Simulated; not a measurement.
Family: Si29H36, surface. Gas-phase values, no solvent. Each species was relaxed from one start; no search for lower structures was made at this level.

Level of theory: PBE-D3(BJ)/def2-SVP run with an electronic-structure code.

| species | vertical ionisation energy (Delta-SCF) (eV) | HOMO (eV) |
|---|---|---|
| one SiH2 replaced by Si=O (Si29H34O (one Si=O double bond)) | 7.24 | -5.47 |
| one SiH2 replaced by Si=S (Si29H34S (one Si=S double bond)) | ? | -5.13 |
| one H replaced by F (Si29H35-F) | 7.58 | ? |
| one H replaced by CH3 (Si29H35-CH3) | ? | -6.14 |
| one H replaced by SH (Si29H35-SH) | 7.38 | -5.81 |
| one H replaced by vinyl (Si29H35-vinyl) | 7.45 | -6.09 |

Task: Complete the blanks.

Result: 
- one SiH2 replaced by Si=S (Si29H34S (one Si=S double bond)), vertical ionisation energy (Delta-SCF) (eV): 6.99
- one H replaced by F (Si29H35-F), HOMO (eV): -6.21
- one H replaced by CH3 (Si29H35-CH3), vertical ionisation energy (Delta-SCF) (eV): 7.49
